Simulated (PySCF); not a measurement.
Several orderings of computed values.

Each SMILES stands for a single optimised conformer of the isolated species, non-relativistic unless stated; the electronic structure was computed with PySCF and density fitting.

Dipoles, sizes and rotational constants follow the conformer. The torsions of the flexible species, by atom-mapped SMILES:
- `[CH:1]#[C:2][C:3](=[O:4])[c:5]1[cH:6][cH:7][cH:8][cH:9][n:10]1`: C2–C3–C5–C6 180°
- `[CH3:1][c:2]1[n:3][n:4][c:5]([C:6]([F:7])([F:8])[F:9])[s:10]1`: N4–C5–C6–F7 120°
- `[CH2:1]=[CH:2][C@@H:3]([CH2:4][F:5])[C:6](=[O:7])[NH:8][CH3:9]`: C1–C2–C3–C4 127°, C2–C3–C4–F5 -68°, C2–C3–C6–O7 -127°, C3–C6–N8–C9 -179°
- `[N:1]#[C:2][C:3](=[O:4])[c:5]1[cH:6][cH:7][cH:8][cH:9][cH:10]1`: C2–C3–C5–C6 180°
- `[F:1][CH2:2][CH2:3][C:4]([SiH3:5])([SiH3:6])[S:7][SiH3:8]`: F1–C2–C3–C4 -170°, C2–C3–C4–Si5 -54°, C3–C4–S7–Si8 44°
- `[PH3+:1][SiH2:2][c:3]1[cH:4][cH:5][n:6][cH:7][cH:8]1`: P1–Si2–C3–C4 -46°
- `[CH:1]#[C:2][P@H+:3]([CH2:4][CH3:5])[C:6]([CH3:7])([CH3:8])[CH3:9]`: C2–P3–C4–C5 61°, C2–P3–C6–C7 -55°
- `[CH3:1][CH2:2][S:3](=[O:4])(=[O:5])[O-:6]`: C1–C2–S3–O4 60°
- `[CH2:1]=[C:2]1[CH2:3][C@H:4]1[C:5](=[O:6])[O-:7]`: C3–C4–C5–O6 -174°

The conformers of `C#C[C@@]1(F)C[SiH2]O[SiH2]1` and `CCC1=C(C)[P@H+](C)CC1` aren't listed.

(1) Rank by dipole moment, lowest first (PBE0/pcSseg-1 at GFN2-xTB geometries).
A. `N#CC(=O)c1ccccc1`
B. `Cc1nnc(C(F)(F)F)s1`
C. `O=C(NC)[C@H](CF)C=C`
D. `C#CC(=O)C1=CC=CC=N1`
E. `FCCC([SiH3])([SiH3])S[SiH3]`

(2) Rank by HOMO energy, highest first (PBE0/pcSseg-1 at GFN2-xTB geometries).
A. `C=C[C@@H](CF)C(=O)NC`
B. `n1ccc([SiH2][PH3+])cc1`
C. `Cc1nnc(C(F)(F)F)s1`
D. `C#C[C@@]1(F)C[SiH2]O[SiH2]1`
E. `CCC1=C(C)[P@H+](C)CC1`
F. `C#C[P@H+](CC)C(C)(C)C`
G. `FCCC([SiH3])([SiH3])S[SiH3]`

(3) Rank by HOMO–LUMO gap, lowest first (PBE0/pcSseg-1 at GFN2-xTB geometries).
A. `CC1=NN=C(C(F)(F)F)S1`
B. `C#C[P@H+](CC)C(C)(C)C`
C. `N#CC(=O)c1ccccc1`
D. `C=C[C@@H](CF)C(=O)NC`

(4) Rank by smallest rotational constant, highest first (GFN2-xTB).
A. `C=C[C@@H](CF)C(=O)NC`
B. `[PH3+][SiH2]c1ccncc1`
C. `CCS(=O)(=O)[O-]`
D. `FCCC([SiH3])([SiH3])S[SiH3]`
E. `C=C1C[C@H]1C(=O)[O-]`

Answers

(1) E (0.98 D), D (3.54 D), C (3.93 D), B (4.36 D), A (4.95 D).

(2) G (-6.93 eV), A (-7.32 eV), D (-7.65 eV), C (-8.14 eV), B (-10.85 eV), E (-11.52 eV), F (-12.94 eV).

(3) C (5.25 eV), A (6.14 eV), D (7.08 eV), B (7.91 eV).

(4) C (2.564 GHz), E (1.739 GHz), A (0.784 GHz), B (0.674 GHz), D (0.601 GHz).

Timing: 11 timed runs behind this (PBE0/pcSseg-1 NMR shielding; inputs of 11 to 25 atoms) needed 9.9 s to 3.2 min of wall time each (median 32 s), on one thread of various Arm Neoverse and Intel Xeon processors (where recorded). Some hosts were shared with other jobs.
